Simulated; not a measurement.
Reaction (redistribution): `CC[Si](Cl)(Cl)Cl` + `O[SiH2]C[SiH](O)F` → `CC[SiH](Cl)Cl` + `O[Si@H](Cl)C[Si@@H](O)F`

Gas-phase electronic energies from the program, PBE0-D4/def2-TZVP geometries. CCSD(T)/CBS is the MP2 limit (def2-TZVPP, def2-QZVPP) plus CCSD(T) − MP2 in def2-TZVPP, frozen cores. DFT in def2-TZVPP. Each species was taken in one conformer, which may not be the lowest.

```csv
level,ΔE (kJ/mol),difference from CCSD(T)/CBS
PBE-D4,-5.9,1.8
r2SCAN-D4,-8.1,-0.4
PBE0-D4,-7.1,0.6
ωB97X-V,-8.5,-0.8
B2PLYP,-9.0,-1.3
HF/def2-TZVPP,-16.7,-9.0
MP2/def2-TZVPP,-5.4,2.3
CCSD/def2-TZVPP,-9.3,-1.6
HF/def2-QZVPP,-17.2,-9.5
SCS-MP2/def2-QZVPP,-7.7,0.0
CCSD(T)/CBS,-7.7,0
```

Largest T1 diagnostic among the species: 0.011.

The D4 term adds +4.2 kJ/mol with B3LYP and +2.1 kJ/mol with PBE0; it sums over pairs of atoms, weighted by their polarisabilities, and B3LYP, whose exchange is more repulsive, gets the larger term. In def2-TZVPP, CCSD(T) changes the Hartree–Fock value by +9.0 kJ/mol (the triples alone add +1.7 kJ/mol) and MP2 changes it by +11.3 kJ/mol.

CCSD(T)/CBS has its own doubt, a few kJ/mol and more with outer-core shells, so smaller differences from it don't rank the levels.

B3LYP here is the variant with VWN-RPA as its local correlation; programs differ in this.

Wall times of runs on species here (11 to 13 atoms): PBE-D4/def2-TZVPP single point (4 runs), 4.3 to 11 s each on 2 to 4 threads, plus one NVIDIA H100 GPU for 2 of the runs; PBE0-D4/def2-TZVP vibrational analysis, 5.4 min on 4 threads. They ran on AMD EPYC 7R13 or Arm Neoverse V1 (where recorded). Some hosts and some GPUs were shared, so the times are rough. The program was a development build.
